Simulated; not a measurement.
Mulliken charges of `C1=N[AsH]O1` from B3LYP/def2-TZVPP (PBE0-D4/def2-TZVP geometry).

| atom | x (Å) | y (Å) | z (Å) | charge (e) |
| --- | --- | --- | --- | --- |
| C1 | 0.358 | -0.319 | -0.737 | 0.162 |
| N2 | 0.206 | 0.946 | -0.612 | -0.380 |
| As3 | -1.062 | 0.552 | 0.727 | 0.502 |
| O4 | -0.346 | -1.083 | 0.119 | -0.401 |
| H5 | 0.992 | -0.829 | -1.464 | 0.126 |
| H6 | -0.107 | 0.669 | 1.920 | -0.008 |

**Question.** By hand: the dipole of these point charges (1 e Å = 4.8032 D).

**Answer.** Σ q r = (-0.289, 0.190, 0.231) e Å, of length 0.416 e Å = 2.00 D.

**Question.** How does the dipole of the full density compare? (An estimate is asked.)

**Answer.** The program gave: (-0.137, -0.048, 0.225) e Å, 1.29 D; the point charges give 1.55 times that, at 42° from its direction.

Point charges leave out the atoms' own dipoles, such as those of lone pairs, and Mulliken's split depends on the basis, so the two needn't agree.

B3LYP here is the variant with VWN-RPA as its local correlation; programs differ in this.

Wall times of runs on this molecule (6 atoms): PBE0-D4/def2-TZVPP single point, 2.2 s; PBE0-D4/def2-TZVP relaxation, 25 s; PBE0-D4/def2-TZVP vibrational analysis, 69 s. They ran on 2 threads of Arm Neoverse V2. The hosts were shared, so the times are rough. The program was a development build.
